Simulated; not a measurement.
Cf35+, configuration [Kr] 4d10 4f14 5s2 5p1.

All-electron calculation, scalar-relativistic Kohn-Sham, PBE, spin-polarised, spherical densities, finite nucleus; open shells are filled with parallel spins first (spin-orbit coupling, left out, can overturn this in heavy ions); Fermi nuclear charge, rms radius 5.84 fm (estimated from 0.836 A^(1/3) + 0.57 fm). Program: a radial shooting solver on a logarithmic mesh with Libxc functionals.

Energy parts (hartree):
part                       energy
total                 -32330.8704
kinetic                39192.3905
electron-nucleus      -80203.7506
Hartree                 9165.5649
exchange-correlation    -485.0752

Orbitals (lengths in bohr, moments of r in powers of bohr; r(max) is where P^2 peaks):
\begin{tabular}{lrrr}
orbital & occ. & eigenvalue (hartree) & r(max) \\ \hline
1s up & 1 & -5020.919 & 0.007212 \\
1s down & 1 & -5020.904 & 0.007212 \\
2s up & 1 & -995.7010 & 0.04369 \\
2s down & 1 & -995.6928 & 0.04369 \\
2p up & 3 & -815.6716 & 0.03805 \\
2p down & 3 & -815.6594 & 0.03805 \\
3s up & 1 & -286.1629 & 0.1241 \\
3s down & 1 & -286.1532 & 0.1241 \\
3p up & 3 & -236.8398 & 0.1284 \\
3p down & 3 & -236.8293 & 0.1284 \\
3d up & 5 & -198.2282 & 0.1053 \\
3d down & 5 & -198.2180 & 0.1053 \\
4s up & 1 & -103.8320 & 0.2743 \\
4s down & 1 & -103.8140 & 0.2744 \\
4p up & 3 & -87.55147 & 0.2956 \\
4p down & 3 & -87.53102 & 0.2956 \\
4d up & 5 & -72.70435 & 0.2970 \\
4d down & 5 & -72.68089 & 0.2970 \\
4f up & 7 & -57.67024 & 0.2526 \\
4f down & 7 & -57.64683 & 0.2526 \\
5s up & 1 & -50.37686 & 0.5393 \\
5s down & 1 & -50.26766 & 0.5388 \\
5p up & 1 & -44.29480 & 0.5884 \\
5p down & 0 & -44.18045 & 0.5881 \\
\end{tabular}

The highest occupied level is 5p up at -1205.3 eV. Spin moment in Bohr magnetons: 1. The spin density at the nucleus is -48.58 e/bohr^3 (1s -21.81, 2s 7.51, 3s 8.52, 4s -1.28, 5s -41.51).

Run time: the calculation behind this took 0.25 s (wall time) on one thread (processor not recorded).
